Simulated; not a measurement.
Program: an electronic-structure code. Geometries: PBE0-D4/def2-TZVP. ΔE: electronic, gas phase. CBS: MP2 limit from def2 TZ/QZ plus the TZ coupled-cluster correction, frozen cores. This one scheme is used for every species. Functionals use def2-TZVPP. B3LYP here is the variant with VWN-RPA as its local correlation; programs differ in this. HSE06 is defined as in plane-wave codes. def2 core potentials past Kr. For Sn outer-core shells are correlated without core-valence functions, which leaves a few kJ/mol of doubt a bond. One conformer a species, not always the lowest.

Reaction (substitution at a C–Sn bond): `C#[C][SnH]([CH3])[Cl]` + `NBO` → `CNBO` + `C#[C][SnH2][Cl]`

```tsv
level	ΔE (kJ/mol)	difference from CCSD(T)/CBS
LDA (SPW92)	60.1	-18.7
PBE-D4	68.8	-10.0
revPBE-D4	67.3	-11.5
BLYP-D4	69.0	-9.8
B97M-V	65.1	-13.7
PBE0-D4	68.9	-9.9
r2SCAN0-D4	71.4	-7.4
HSE06-D4	69.0	-9.8
BHLYP-D4	68.8	-10.0
CAM-B3LYP-D4	66.2	-12.6
ωB97X-V	67.2	-11.6
ωB97M-V	70.9	-7.9
B2PLYP	71.5	-7.3
PBE-QIDH	72.2	-6.6
PBE	67.3	-11.5
revPBE	68.9	-9.9
BLYP	67.0	-11.8
r2SCAN	71.6	-7.2
PBE0	67.5	-11.3
B3LYP	66.7	-12.1
r2SCANh	71.3	-7.5
r2SCAN0	70.7	-8.1
HSE06	67.5	-11.3
BHLYP	65.5	-13.3
CAM-B3LYP	64.5	-14.3
LC-ωPBE	67.0	-11.8
HF/def2-SVP	48.6	-30.2
MP2/def2-SVP	58.1	-20.7
CCSD/def2-SVP	50.9	-27.9
CCSD(T)/def2-SVP	50.9	-27.9
HF/def2-TZVPP	62.1	-16.7
MP2/def2-TZVPP	81.2	2.4
SCS-MP2/def2-TZVPP	74.8	-4.0
CCSD/def2-TZVPP	71.7	-7.1
CCSD(T)/def2-TZVPP	73.2	-5.6
MP2/def2-QZVPP	84.4	5.6
SCS-MP2/def2-QZVPP	77.9	-0.9
HF/CBS(def2)	62.5	-16.3
MP2/CBS(def2)	86.7	7.9
CCSD/CBS(def2)	77.2	-1.6
CCSD(T)/CBS	78.8	0
```

Largest T1 diagnostic among the species: 0.013.

At CCSD(T), def2-SVP lies −27.9 kJ/mol from the extrapolated value and def2-TZVPP −5.6 kJ/mol. Leaving LDA and LC-ωPBE aside and taking each functional with its dispersion term where it has one, the values spread over 7.1 kJ/mol, from B97M-V to PBE-QIDH. LDA lies −7.3 kJ/mol from PBE without D4.

CCSD(T)/CBS has its own doubt, a few kJ/mol and more with outer-core shells, so smaller differences from it don't rank the levels.

Wall times of runs on species here (7 to 10 atoms): LC-wPBE/def2-TZVPP single point (3 runs), 1.1 to 7 s each on 2 threads; PBE0-D4/def2-TZVPP single point (4 runs), 1.1 to 8.5 s each on 2 to 4 threads; r2SCAN0-D4/def2-TZVPP single point (4 runs), 1.6 to 7.5 s each on 2 to 4 threads; wB97X-V/def2-TZVPP single point (4 runs), 2.9 to 21 s each on 2 to 4 threads; CCSD(T)/def2-QZVPP single point (2 runs), 6.5 to 13 s each on one NVIDIA H100 GPU, with 2 threads; PBE0-D4/def2-TZVP vibrational analysis (3 runs), 44 s to 2.5 min each on 2 to 4 threads. The processor was AMD EPYC 9B45 (where recorded). Some hosts and some GPUs were shared, and the program was a development build.
